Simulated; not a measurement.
Q: Charge is removed step by step from the 2s1/2 level of the molybdenum ion Mo+, starting from [Kr] 4d5. Level of theory: Dirac Kohn-Sham, PBEsol, spin-unpolarised, spherical densities, finite nucleus; open shells are shared between the two j in proportion to 2j + 1; Fermi nuclear charge, rms radius 4.4091 fm (a radial shooting solver on a logarithmic mesh with Libxc functionals). At the starting occupation the eigenvalue is -2802.7 eV. Estimate the energy to remove one whole electron from this level, the eigenvalue at the end, and how far E(n) bends from a straight line.

A: Delta-SCF 2848.1 eV; final eigenvalue -2894.0 eV; the deviation from the straight line is -11.418 eV at 0.5 electron removed, the largest on the grid computed. Slater's transition state (half an electron removed) gives 2847.9 eV. Integrating minus the eigenvalue over the occupation (Janak's theorem) gives 2848.1 eV. The mean slope of the eigenvalue, de/dn, is 91.3 eV per electron.

Run times: 9 timed runs behind this needed 0.12 s of wall time each, on one thread (processor not recorded).
